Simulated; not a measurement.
`BC(F)(Cl)[SiH2]N` + `NCN` → `NCN[SiH2]N` + `BC(F)Cl`  (ligand exchange at the Si–C bond)

Program: an electronic-structure code. Geometries: PBE0-D4/def2-TZVP. ΔE: electronic, gas phase. CCSD(T)/CBS adds triple-zeta CCSD(T) − MP2 to the extrapolated MP2 energy (def2 sets, frozen cores). Functionals use def2-TZVPP. B3LYP here is the variant with VWN-RPA as its local correlation; programs differ in this. One conformer a species, not always the lowest. Close contacts that the SMILES don't draw, and that count in the energies: Cl···B 2.10 Å in `BC(F)(Cl)[SiH2]N`; Cl···B 2.15 Å in `BC(F)Cl`.

| level | ΔE (kcal/mol) | difference from CCSD(T)/CBS |
| --- | --- | --- |
| PBE-D4 | -13.2 | 2.0 |
| r2SCAN-D4 | -14.6 | 0.6 |
| PBE0-D4 | -14.5 | 0.7 |
| B3LYP-D4 | -15.0 | 0.2 |
| ωB97X-V | -15.0 | 0.2 |
| ωB97M-V | -15.0 | 0.2 |
| B2PLYP | -16.1 | -0.9 |
| PBE | -13.9 | 1.3 |
| r2SCAN | -14.7 | 0.5 |
| PBE0 | -15.1 | 0.1 |
| B3LYP | -16.2 | -1.0 |
| HF/def2-TZVPP | -18.9 | -3.7 |
| MP2/def2-TZVPP | -16.1 | -0.9 |
| SCS-MP2/def2-TZVPP | -16.4 | -1.2 |
| CCSD/def2-TZVPP | -16.1 | -0.9 |
| CCSD(T)/def2-TZVPP | -15.3 | -0.1 |
| HF/def2-QZVPP | -19.1 | -3.9 |
| MP2/def2-QZVPP | -16.1 | -0.9 |
| SCS-MP2/def2-QZVPP | -16.5 | -1.3 |
| HF/CBS(def2) | -19.2 | -4.0 |
| MP2/CBS(def2) | -16.0 | -0.8 |
| CCSD/CBS(def2) | -16.0 | -0.8 |
| CCSD(T)/CBS | -15.2 | 0 |

Largest T1 diagnostic among the species: 0.013.

In def2-TZVPP, CCSD(T) changes the Hartree–Fock value by +3.5 kcal/mol (the triples alone add +0.7 kcal/mol) and MP2 changes it by +2.8 kcal/mol. The D4 term adds +1.2 kcal/mol with B3LYP and +0.6 kcal/mol with PBE0; it sums over pairs of atoms, weighted by their polarisabilities, and B3LYP, whose exchange is more repulsive, gets the larger term. From PBE to PBE0 (25 % exact exchange), in def2-TZVPP and without D4, ΔE moves by −1.2 kcal/mol.

CCSD(T)/CBS has its own doubt, a few kJ/mol and more with outer-core shells, so smaller differences from it don't rank the levels.

Wall-clock times of runs on species here (7 to 14 atoms): PBE-D4/def2-TZVPP single point (4 runs), 1.8 to 2.6 s each on 2 to 4 threads, plus one NVIDIA H100 GPU for one of the runs; PBE0-D4/def2-TZVP vibrational analysis (2 runs), 65 to 77 s each on 2 threads. They ran on various AMD EPYC and Arm Neoverse processors. The hosts and some GPUs were shared, so the times are rough. The program was a development build.
